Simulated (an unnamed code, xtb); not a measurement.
Two isomers of C3H11N2PSi

We compare X, `P[SiH]1NCCCN1`, a singlet, with Y, `N[Si@]1(P)CCCN1`, a singlet. Both are isolated molecules in the gas phase, relaxed with B3LYP/def2-SVP; each stands in its lowest conformer found.

Q: Estimate E(Y) − E(X) at the level CCSD(T)/def2-SVP + ΔMP2/def2-TZVPP.

A: Calculated at CCSD(T)/def2-SVP + ΔMP2/def2-TZVPP: E(Y) − E(X) = −16.6 kcal/mol, so structure Y lies lower.

The same difference at several levels:

```tsv
level	geometry	E(Y) − E(X) (kcal/mol)	departure from the last row (kcal/mol)	job, with rough time for the two
GFN2-xTB	GFN2-xTB	+10.5	+27.1	optimisation
HF/STO-3G	GFN2-xTB	−11.7	+4.9	single point, 0.46 s
r2SCAN-D4/def2-SVP	GFN2-xTB	−14.9	+1.7	single point, 4.5 s
B3LYP/def2-SVP	B3LYP/def2-SVP	−11.7	+4.9	optimisation, 78 s
HF/def2-SVP	B3LYP/def2-SVP	−10.6	+5.9	part of the CCSD(T) run
MP2/def2-SVP	B3LYP/def2-SVP	−13.9	+2.7	part of the CCSD(T) run
CCSD(T)/def2-SVP	B3LYP/def2-SVP	−12.3	+4.3	single point
CCSD(T)/def2-SVP + ΔMP2/def2-TZVPP	B3LYP/def2-SVP	−16.6		single point, 91 s
```

As drawn, Y has 1 C–Si, 1 N–H in place of 1 C–N, 1 Si–H. Structure X has a 6-membered ring, Y a 5-membered ring.

GFN2-xTB puts the two in the other order. The largest departure from CCSD(T)/def2-SVP + ΔMP2/def2-TZVPP is that of GFN2-xTB, 27.1 kcal/mol. The last row adds to CCSD(T) the change of the MP2 difference between the two basis sets, here −4.3 kcal/mol, a large step that makes the value less sure.

With thermal terms from frequencies at re-optimised GFN2-xTB minima (ideal gas, soft modes damped towards free rotors, one conformer each, 298.15 K, 1 atm): on the last row, ΔE + ΔZPE = −16.1, ΔH = −15.5, ΔG = −16.8 kcal/mol.

The correlated steps freeze 15 core orbitals. Mirror images aren't counted in ΔG. Run with the unnamed code, xtb 6.7.1; the last row on 4 threads of Arm Neoverse V2 on a shared host.

Wall times with 18 atoms in the input: unnamed code (10 runs), 0.22 to 40 s each. They ran on 4 threads of Arm Neoverse V2. Each time covers all that its run computed. The machines were shared with other jobs. The unnamed code was a development build.
